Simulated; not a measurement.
Reaction (formal exchange of groups at the Si–C bond): `C=C[SiH](Cl)/C=C\[SiH](Cl)Cl` + `F[SiH2]F` → `F[SiH](F)[SiH](Cl)Cl` + `C=C[SiH](Cl)C=C`

Computed with an electronic-structure code on PBE0-D4/def2-TZVP structures; ΔE is electronic, products minus reactants. CBS: MP2 limit from def2 TZ/QZ plus the TZ coupled-cluster correction, frozen cores. This one scheme is used for every species. DFT in def2-TZVPP. B3LYP here is the variant with VWN-RPA as its local correlation; programs differ in this. Each species was taken in one conformer, which may not be the lowest.

`C=C[SiH](Cl)/C=C\[SiH](Cl)Cl`:

Z-matrix (Å, degrees):
```
Si
C 1 1.852
C 1 1.868 2 111.9
Cl 1 2.065 2 108.8 3 122.2
H 1 1.483 2 111.4 3 -121.6
C 2 1.331 1 123.6 3 9.8
H 2 1.089 1 117.8 3 -171.4
C 3 1.337 1 127.8 2 60.3
H 3 1.091 1 115.0 2 -119.1
H 6 1.086 2 121.9 1 178.9
H 6 1.086 2 122.0 1 -1.3
Si 8 1.853 3 127.2 1 1.1
H 8 1.091 3 118.4 1 -179.5
Cl 12 2.050 8 107.9 3 -118.2
Cl 12 2.045 8 108.1 3 124.8
H 12 1.470 8 115.1 3 2.9
```

`F[SiH2]F`:

```xyz
5

F    -1.197    0.197    0.972
Si    0.000   -0.035   -0.042
F     1.187    0.931    0.373
H     0.463   -1.429    0.091
H    -0.453    0.335   -1.395
```

`F[SiH](F)[SiH](Cl)Cl`:

```xyz
8

F    -0.905    2.091   -0.344
Si   -0.187    1.028    0.595
F    -1.135    0.782    1.847
Si    0.067   -0.986   -0.582
Cl    0.978   -2.319    0.677
Cl    1.279   -0.607   -2.188
H     1.085    1.608    1.075
H    -1.183   -1.599   -1.080
```

`C=C[SiH](Cl)C=C`:

Cartesian coordinates in Å:
```
C 0.816 1.211 1.816
C 0.570 0.048 1.219
Si 0.874 -0.205 -0.588
Cl 2.188 -1.777 -0.861
C -0.686 -0.616 -1.500
C -1.891 -0.489 -0.951
H 1.217 2.060 1.268
H 0.635 1.370 2.876
H 0.177 -0.774 1.815
H 1.535 1.003 -1.142
H -0.614 -0.969 -2.527
H -2.020 -0.142 0.070
H -2.802 -0.722 -1.496
```

Problem. Is it downhill or uphill in electronic energy at CCSD(T)/CBS, and by how much? (An estimate is asked.)

Solution. Computed: Uphill: ΔE = +22.0 kJ/mol.

Problem. What do these levels give: r2SCAN-D4, PBE, B3LYP, SCS-MP2/def2-TZVPP, SCS-MP2/def2-QZVPP, HF/CBS(def2)? (Estimate.)

Solution. The program gave: r2SCAN-D4 16.4, PBE -1.0, B3LYP 3.2, SCS-MP2/def2-TZVPP 29.3, SCS-MP2/def2-QZVPP 27.9, HF/CBS(def2) 7.4 kJ/mol.

Largest T1 diagnostic among the species: 0.012.

In def2-TZVPP, CCSD(T) changes the Hartree–Fock value by +16.2 kJ/mol (the triples alone add +3.3 kJ/mol) and MP2 changes it by +26.4 kJ/mol. The D4 term adds +15.9 kJ/mol with B3LYP and +9.7 kJ/mol with PBE0; it sums over pairs of atoms, weighted by their polarisabilities, and B3LYP, whose exchange is more repulsive, gets the larger term.

Wall-clock times of runs on species here (5 to 16 atoms): r2SCAN-D4/def2-TZVPP single point (4 runs), 1.1 to 18 s each on 2 to 4 threads, plus one NVIDIA H100 GPU for 2 of the runs; CCSD(T)/def2-QZVPP single point, 11 s on 4 threads; PBE0-D4/def2-TZVP relaxation (4 runs), 2.6 to 49 s each on 2 to 4 threads, plus one NVIDIA H100 GPU for 2 of the runs; PBE0-D4/def2-TZVP vibrational analysis (3 runs), 4.1 s to 4.5 min each on 2 to 4 threads, plus one NVIDIA H100 GPU for one of the runs. They ran on various AMD EPYC, Arm Neoverse and Intel Xeon processors (where recorded). Some hosts and some GPUs were shared with other jobs. The program was a development build.
